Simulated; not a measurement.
Born–Oppenheimer molecular dynamics of Cl$_{2}$F$_{2}$GeH$_{2}$ (7 atoms, charge 0, multiplicity 1). It starts at the highest image of a converged band. Of that band: Neighbouring images differ by up to 1.3 eV, so the band resolves the path poorly. A vibrational analysis at the climbing image gives one clearly imaginary mode, 1024i cm⁻¹: a first-order saddle point.

These are results of an electronic-structure code, RKS r2SCAN-D4/def2-SVP, not measurements.

| Item | Value |
| --- | --- |
| ensemble | NVE (velocity Verlet) |
| time step | 0.5 fs |
| steps asked | 200 |
| starting velocities drawn for | 300 K |
| seed | 4495 |

Frames 0.5 fs apart, positions in Å.

Velocities at 90 fs (Å/ps):

```
Ge -0.66 -1.55 -1.00
Cl -2.13 4.64 5.88
Cl 0.83 -2.68 -5.53
F 1.75 -3.29 14.50
F 1.77 -3.00 -10.34
H 22.30 93.74 1.82
H 4.70 67.79 -20.52
```

```xyz
7
Properties=species:S:1:pos:R:3 time_fs=90 energy_less_start_eV=-1.089 T=1985
Ge 0.167 -0.149 -0.028
Cl 0.434 0.101 2.288
Cl 2.085 -0.415 -1.025
F -0.232 1.554 0.002
F -1.133 -1.145 -0.605
H 1.716 7.359 0.867
H 1.570 7.868 0.349
7
Properties=species:S:1:pos:R:3 time_fs=90.5 energy_less_start_eV=-1.069 T=1955
Ge 0.166 -0.150 -0.029
Cl 0.433 0.103 2.291
Cl 2.085 -0.417 -1.027
F -0.231 1.552 0.009
F -1.132 -1.147 -0.610
H 1.728 7.406 0.868
H 1.573 7.902 0.339
7
Properties=species:S:1:pos:R:3 time_fs=91 energy_less_start_eV=-1.051 T=1927
Ge 0.166 -0.150 -0.029
Cl 0.432 0.105 2.293
Cl 2.085 -0.418 -1.030
F -0.231 1.550 0.016
F -1.131 -1.148 -0.615
H 1.739 7.451 0.871
H 1.574 7.938 0.327
7
Properties=species:S:1:pos:R:3 time_fs=91.5 energy_less_start_eV=-1.033 T=1899
Ge 0.166 -0.151 -0.029
Cl 0.431 0.107 2.296
Cl 2.086 -0.419 -1.033
F -0.230 1.548 0.023
F -1.130 -1.149 -0.620
H 1.751 7.496 0.874
H 1.576 7.974 0.314
7
Properties=species:S:1:pos:R:3 time_fs=92 energy_less_start_eV=-1.014 T=1869
Ge 0.166 -0.152 -0.030
Cl 0.430 0.110 2.298
Cl 2.086 -0.421 -1.036
F -0.229 1.546 0.029
F -1.129 -1.151 -0.625
H 1.763 7.540 0.877
H 1.578 8.010 0.302
7
Properties=species:S:1:pos:R:3 time_fs=92.5 energy_less_start_eV=-0.993 T=1836
Ge 0.165 -0.152 -0.030
Cl 0.429 0.111 2.301
Cl 2.086 -0.422 -1.038
F -0.228 1.544 0.036
F -1.128 -1.152 -0.630
H 1.774 7.586 0.880
H 1.580 8.046 0.290
7
Properties=species:S:1:pos:R:3 time_fs=93 energy_less_start_eV=-0.972 T=1804
Ge 0.165 -0.153 -0.030
Cl 0.428 0.113 2.303
Cl 2.086 -0.423 -1.041
F -0.228 1.542 0.042
F -1.126 -1.153 -0.635
H 1.786 7.631 0.882
H 1.582 8.080 0.279
7
Properties=species:S:1:pos:R:3 time_fs=93.5 energy_less_start_eV=-0.953 T=1776
Ge 0.165 -0.153 -0.030
Cl 0.427 0.115 2.305
Cl 2.086 -0.425 -1.043
F -0.227 1.540 0.049
F -1.125 -1.154 -0.640
H 1.797 7.678 0.882
H 1.584 8.114 0.269
7
Properties=species:S:1:pos:R:3 time_fs=94 energy_less_start_eV=-0.938 T=1753
Ge 0.165 -0.154 -0.030
Cl 0.425 0.117 2.307
Cl 2.085 -0.426 -1.046
F -0.226 1.537 0.054
F -1.123 -1.155 -0.645
H 1.807 7.726 0.881
H 1.587 8.147 0.260
7
Properties=species:S:1:pos:R:3 time_fs=94.5 energy_less_start_eV=-0.927 T=1734
Ge 0.165 -0.154 -0.029
Cl 0.424 0.118 2.308
Cl 2.085 -0.427 -1.048
F -0.226 1.535 0.060
F -1.121 -1.156 -0.649
H 1.817 7.775 0.879
H 1.591 8.179 0.254
7
Properties=species:S:1:pos:R:3 time_fs=95 energy_less_start_eV=-0.917 T=1719
Ge 0.165 -0.154 -0.029
Cl 0.423 0.120 2.310
Cl 2.085 -0.429 -1.051
F -0.225 1.533 0.066
F -1.119 -1.157 -0.654
H 1.826 7.825 0.875
H 1.595 8.210 0.248
7
Properties=species:S:1:pos:R:3 time_fs=95.5 energy_less_start_eV=-0.907 T=1703
Ge 0.165 -0.155 -0.029
Cl 0.422 0.121 2.312
Cl 2.084 -0.430 -1.053
F -0.225 1.530 0.071
F -1.117 -1.157 -0.659
H 1.835 7.875 0.870
H 1.600 8.241 0.243
```

Of the whole run (100 fs, mean temperature of the second half 2535 K): The conserved energy stayed within 0.073 meV per atom of its start (net change 0.032 meV per atom), so the integration is sound. The kinetic energy rose, since the run started high on the potential surface and went downhill. It ends in pieces (Cl2F2Ge + H2), so much of that is their flight and rotation, not heat. A run of 0.1 ps of so small a system gives no equilibrium averages. The orbitals stay closed-shell, which can raise the energy where a bond breaks towards radicals; this wasn't checked here.

The run took 6.4 min on 4 threads of Arm Neoverse V2 (shared host), peak memory 0.21 GiB.
